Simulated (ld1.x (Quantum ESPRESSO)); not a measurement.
## Cutoff test, Au (Z = 79), TM

- Element: gold (Au)
- Generator: ld1.x (Quantum ESPRESSO) 7.5
- Type: norm-conserving Troullier–Martins (Kleinman–Bylander form)
- Functional: PBE
- Relativity: scalar-relativistic
- Frozen core: [Xe] 4f14
- Valence charge: 11
- Reference configuration: 5d10 6s1 6p0
- Partial waves: 6s (bound): rc 2.05 bohr; 5d (bound): rc 1.30 bohr; 6p (bound, empty): rc 3.70 bohr
- Local potential: the p channel
- Core correction: none

The pseudo-atom Hamiltonian at the reference potential is diagonalised in spherical Bessel functions j_l(qr) that vanish at 20 bohr, with q² up to the cutoff. All-electron valence levels (Ry): 6s -0.4235, 5d -0.5054, 6p -0.0566.

Q: How do the lowest levels (Ry) of each channel move with the cutoff, and are there ghosts?

A:

```csv
cutoff (Ry),s #1,d #1,d #2,p #1,f #1,f #2,Σ f·Δε (mRy)
8,-0.4169,0.0644,0.1424,-0.0565,0.1147,0.2430,5705.0
12,-0.4178,0.0560,0.1054,-0.0565,0.1147,0.2430,5619.8
18,-0.4219,-0.2302,0.0693,-0.0565,0.1147,0.2430,2754.1
21,-0.4228,-0.3412,0.0687,-0.0565,0.1147,0.2430,1643.0
30,-0.4230,-0.4766,0.0683,-0.0565,0.1147,0.2430,289.3
40,-0.4234,-0.5033,0.0682,-0.0565,0.1147,0.2430,21.0
50,-0.4234,-0.5040,0.0682,-0.0565,0.1147,0.2430,14.9
60,-0.4235,-0.5044,0.0682,-0.0565,0.1147,0.2430,10.6
70,-0.4235,-0.5050,0.0682,-0.0565,0.1147,0.2430,4.5
90,-0.4235,-0.5054,0.0682,-0.0565,0.1147,0.2430,0.3
110,-0.4235,-0.5054,0.0682,-0.0565,0.1147,0.2430,0.2
400,-0.4235,-0.5054,0.0682,-0.0565,0.1147,0.2430,0.0
```

Result: no extra level below or beside the all-electron valence levels (s, d, p, f tested); 10 mRy is reached at 70 Ry and 1 mRy at 90 Ry.

Its largest configuration-test error is -1342 meV.

Cost: the run behind this took 2.3 s of wall time on one thread (processor not recorded).
